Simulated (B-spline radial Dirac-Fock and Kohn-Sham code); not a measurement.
**How the levels of meitnerium move as electrons are removed**

Calculated with an atomic code on a B-spline grid, using Dirac-Fock ΔSCF + Breit + QED. Each ion is free and in its tabulated ground configuration. No correlation.

Reference: Mt³⁷⁺, [Xe] 4f14 5d4, with K 178561.3 eV, L1 37030.5 eV, L3 26789.0 eV, M3 8107.5 eV, N2 3688.2 eV, Kα1 (K-L3) 151772.3 eV, Kβ1 (K-M3) 170453.8 eV, Lℓ (L3-M1) 15959.2 eV. Shifts from it, in eV (a dash: the subshell is empty, belongs to an open shell averaged over j, or its hole state is left out as unreliable):

```csv
ion,configuration,K,L1,L3,M3,N2,Kα1,Kβ1,Lℓ
Mt³⁸⁺,[Xe] 4f14 5d3,+57.9,+57.7,+57.6,+54.5,+51.4,+0.35,+3.38,+2.56
Mt³⁹⁺,[Xe] 4f14 5d2,+116.6,+116.2,+115.9,+109.7,+103.4,+0.73,+6.89,+5.21
Mt⁴⁰⁺,[Xe] 4f14 5d1,+176.1,+175.4,+174.9,+165.5,+155.9,+1.13,+10.53,+7.95
Mt⁶³⁺,[Kr] 4d10,+2368.0,+2356.0,+2355.3,+2265.1,+1993.9,+12.72,+102.89,+59.04
Mt⁶⁴⁺,[Kr] 4d9,+2498.2,+2484.3,+2482.9,+2378.1,+2086.9,+15.29,+120.12,+71.26
Mt⁶⁵⁺,[Kr] 4d8,+2629.7,+2613.9,+2611.8,+2492.0,+2180.5,+17.94,+137.75,+83.73
Mt⁶⁶⁺,[Kr] 4d7,+2762.5,+2744.6,+2741.8,+2606.7,+2274.6,+20.68,+155.75,+96.46
```

Over this range K (1s) moves by +2762.5 eV and Kα1 by +20.7 eV: a line is a difference of two levels that shift in the same direction.
